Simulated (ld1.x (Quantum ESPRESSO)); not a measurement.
Wu–Cohen ultrasoft dataset for Cr, scalar-relativistic all-electron reference.

* Element: Cr (Z = 24)
* Generator: ld1.x (Quantum ESPRESSO) 7.5
* Type: ultrasoft
* Functional: Wu–Cohen
* Relativity: scalar-relativistic
* Frozen core: [Ne]
* Valence charge: 14
* Reference configuration: 3s2 3p6 3d5 4s0.5 4p0 (charge +0.5)
* Partial waves: 3s (bound): rcut 1.40, rcutus 1.60 bohr; 4s (bound): rcut 1.40, rcutus 1.60 bohr; 3p (bound): rcut 1.35, rcutus 1.70 bohr; 4p (bound, empty): rcut 1.35, rcutus 1.70 bohr; 3d (bound): rcut 1.40, rcutus 1.50 bohr; 3d channel at 3.25 Ry: rcut 1.40, rcutus 1.50 bohr
* Local potential: all-electron potential smoothed inside 1.15 bohr (lloc = -1)
* Core correction: none
* Augmentation charge: built from norm-conserving waves at rcut, not smoothed further

All-electron outer shells of the reference configuration (Wu–Cohen, scalar-relativistic, ld1.x):

```csv
shell,level (eV),outermost node (bohr),outermost maximum (bohr)
2p,-563.87,–,0.20
3s,-77.07,0.36,0.78
3p,-48.66,0.33,0.80
4s,-6.82,1.12,2.64
3d,-6.21,–,0.84
4p,-3.26,1.24,3.48
```

Task: Does the generator finish with these settings?

Result: No. ld1.x (Quantum ESPRESSO) 7.5 stopped with "run_pseudo: Errors in PS-KS equation": the pseudo-atom solver did not find the valence states with the expected number of nodes, which is the usual sign of a ghost state. Before that it printed "Warning: n=2, l=0 expected 1 nodes, found 2".

The run behind this lasted 0.58 s of wall time on one thread (processor not recorded).
